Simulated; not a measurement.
Mean bond length (Å) of eight compounds of closed-shell metals: PBE-D3(BJ) beside B3LYP-D3(BJ), computed with an electronic-structure code for isolated molecules in the bases named; differences from unrounded values. The eight are the first of their class met in an unordered collection, after screening for sound electronic states; none was chosen by its value. Each level has its own optimised geometry.

| molecule | basis | B3LYP-D3(BJ) | PBE-D3(BJ) | difference |
|---|---|---|---|---|
| GeH5NZn, SMILES [NH2][Zn][GeH3] | def2-SVP | 1.558 | 1.563 | 0.005 |
| Al(H)2(Me)(MeCN) (C3H8AlN), SMILES N#CC.[AlH2][CH3] (of its parts, which are bonded in the computed structure), neutral, multiplicity 1 | def2-SVP | 1.372 | 1.378 | 0.006 |
| Zn(F)(NMe2) (C₂H₆FNZn), SMILES [Zn]([N](C)C)[F] | def2-SVP | 1.310 | 1.316 | 0.006 |
| Ga(Me)(SH)2 (CH₅GaS₂), SMILES [SH][Ga]([CH3])[SH] | def2-SVP | 1.553 | 1.559 | 0.006 |
| C₂H₇AlFN, SMILES C[CH2][Al]([NH2])[F] | def2-SVP | 1.317 | 1.324 | 0.007 |
| C2H6FMgN, SMILES C[N](C)[Mg][F] | def2-SVP | 1.321 | 1.329 | 0.008 |
| C2H5BeBr, SMILES [Br][Be][CH2]C | def2-SVP | 1.339 | 1.345 | 0.006 |
| Ga(Cl)(OH)2(SH2) (ClGaH₄O₂S), SMILES S.[OH][Ga]([Cl])[OH] (of its parts, which are bonded in the computed structure), neutral, multiplicity 1 | def2-SVP | 1.631 | 1.641 | 0.010 |

PBE-D3(BJ) lies below B3LYP-D3(BJ) in 0 and above it in 8 of the eight; the mean signed difference is 0.007 and the largest 0.010 Å.
